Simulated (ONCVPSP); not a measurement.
**Logarithmic derivatives: uranium (U), ONCV**

```json
{
 "Element": "uranium (U)",
 "Generator": "ONCVPSP 4.0.1",
 "Type": "optimised norm-conserving Vanderbilt (ONCV)",
 "Functional": "LDA (Perdew-Zunger)",
 "Relativity": "scalar-relativistic",
 "Frozen core": "[Xe] 4f14 5d10",
 "Valence charge": "14",
 "Reference configuration": "5f3 6s2 6p6 6d1 7s1.5 (charge +0.5)",
 "Partial waves": "6s+7s: rc 2.30 bohr, ncon 4, nbas 8, qcut 5.5 1/bohr, 3 projectors, debl 0.8 Ha; 6p: rc 1.85 bohr, ncon 3, nbas 7, qcut 5.3 1/bohr, 2 projectors, debl 0.8 Ha; 6d: rc 4.00 bohr, ncon 4, nbas 9, qcut 4.6 1/bohr, 3 projectors, debl 1.8 Ha; 5f: rc 1.40 bohr, ncon 3, nbas 7, qcut 7.5 1/bohr, local",
 "Local potential": "the f channel",
 "Core correction": "Teter function, fcfact 3.75, rcfact 1.45"
}
```

In the p channel the program set the typed energies aside and used -0.967, 0.250 Ha.

The phase is arctan(r·R′/R) of the radial function R(r), unwrapped; energies in Ha, scanned from -3 to 5 Ha. A pole is an energy at which the radial function vanishes at the test radius. The pseudo phase is shifted by a multiple of π to meet the all-electron one at the reference energy, and phase errors are pseudo minus all-electron; the curves can meet again beyond the range given. Levels narrower than the energy grid can be missing from the lists of poles.

```
channel  radius (bohr)  reference energy (Ha)  poles, all-electron      poles, pseudo  unbroken range about the reference energy with phases within 0.05 rad  phase error 1 Ha above the reference energy (rad)
      s           2.33                  -0.25          -1.62, 3.58        -1.62, 3.59                                                        the whole range                                             +0.000
      p           1.88                  -0.97                 0.95         0.95, 2.46                                                              below 2.2                                             +0.000
      d           4.07                  -0.19    -0.06, 1.36, 3.64  -0.06, 1.36, 3.64                                                              below 4.7                                             -0.000
      f           1.42                  -0.24                 1.68               2.02                                                            -1.1 to 2.3                                             +0.014
```

Note: no bound ghost flagged; GHOST(+) flagged for p at 63.1 eV, s at 87.5 eV, d at 158.4 eV.

Phases in the p channel:

```csv
E (Ha),all-electron,pseudo
-2.98,1.084,1.083
-2.76,1.018,1.017
-2.54,0.927,0.925
-2.32,0.795,0.794
-2.10,0.597,0.595
-1.88,0.294,0.293
-1.66,-0.116,-0.116
-1.44,-0.533,-0.533
-1.22,-0.848,-0.848
-1.00,-1.057,-1.056
-0.78,-1.195,-1.195
-0.56,-1.291,-1.291
-0.34,-1.361,-1.361
-0.12,-1.415,-1.415
0.10,-1.458,-1.458
0.32,-1.493,-1.493
0.54,-1.523,-1.523
0.76,-1.550,-1.550
0.98,-1.574,-1.574
1.20,-1.596,-1.596
1.42,-1.617,-1.618
1.64,-1.637,-1.640
1.86,-1.658,-1.664
2.08,-1.680,-1.696
2.30,-1.702,-1.786
2.52,-1.727,-4.784
2.74,-1.755,-4.850
2.96,-1.787,-4.886
3.18,-1.825,-4.921
3.40,-1.872,-4.960
3.62,-1.934,-5.008
3.84,-2.018,-5.067
4.06,-2.139,-5.147
4.28,-2.326,-5.261
4.50,-2.623,-5.432
4.72,-3.061,-5.702
4.94,-3.531,-6.109
```

The phases are scanned on a grid, which can step over a narrow ghost, so a range of agreement may be shorter than given.

Run time: the ONCVPSP run behind this took 5 s of wall time on one thread (processor not recorded).
